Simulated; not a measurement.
Results of a calculation; reference values are marked as such.
Po52+, configuration [Ar] 3d10 4s2 4p2.

Level of theory: Dirac Kohn-Sham, exchange-only PBE, spin-unpolarised, spherical densities, finite nucleus; open shells fill j = l - 1/2 first; Fermi nuclear charge, rms radius 5.5628 fm (a radial shooting solver on a logarithmic mesh with Libxc functionals).

Energy parts (eV):
part                   energy
total              -549456.26
kinetic             654046.14
electron-nucleus  -1295241.51
Hartree              99717.92
exchange             -7978.80

Orbitals (lengths in bohr, moments of r in powers of bohr; <r^-3> diverges for s and p1/2):
\begin{tabular}{lrrrrr}
orbital & occ. & eigenvalue (eV) & <1/r> & <r^-3> & <r^2> \\ \hline
1s1/2 & 2 & -95907.06 & 105.1 & - & 0.0003357 \\
2s1/2 & 2 & -19612.41 & 26.16 & - & 0.005002 \\
2p1/2 & 2 & -18981.91 & 26.12 & - & 0.003503 \\
2p3/2 & 4 & -16517.15 & 20.56 & 25580 & 0.004671 \\
3s1/2 & 2 & -6771.669 & 9.760 & - & 0.03138 \\
3p1/2 & 2 & -6492.660 & 9.672 & - & 0.02832 \\
3p3/2 & 4 & -5916.285 & 8.219 & 6384 & 0.03400 \\
3d3/2 & 4 & -5471.373 & 8.101 & 1127 & 0.02558 \\
3d5/2 & 6 & -5347.739 & 7.784 & 911.8 & 0.02709 \\
4s1/2 & 2 & -3291.086 & 4.739 & - & 0.1218 \\
4p1/2 & 2 & -3169.136 & 4.668 & - & 0.1189 \\
4p3/2 & 0 & -2973.083 & 4.165 & 2243 & 0.1353 \\
\end{tabular}

The highest occupied level is 4p1/2 at -3169.1 eV. The electron density at the nucleus is 3.225e+06 e/bohr^3. Summed over all electrons, <r^2> = 1.038 bohr^2, which gives a Langevin (diamagnetic) susceptibility term of -0.822 x 10^-6 cm^3/mol. For comparison, the ionisation energy in NIST's Atomic Spectra Database is 3194 eV (theoretical). In exact Kohn-Sham theory the highest level is minus the ionisation energy; the functional's error, spin-orbit coupling or QED terms that a run lacks, the filling of open shells and the uncertainty of a tabulated value can all part the two. The density falls to 0.001 e/bohr^3 at r = 0.82 bohr.

Beside tabulated values, note that spin-unpolarised runs miss the spin-polarisation part of the exchange energy of open shells.

Run time: the calculation behind this took 0.07 s (wall time) on one thread (processor not recorded).
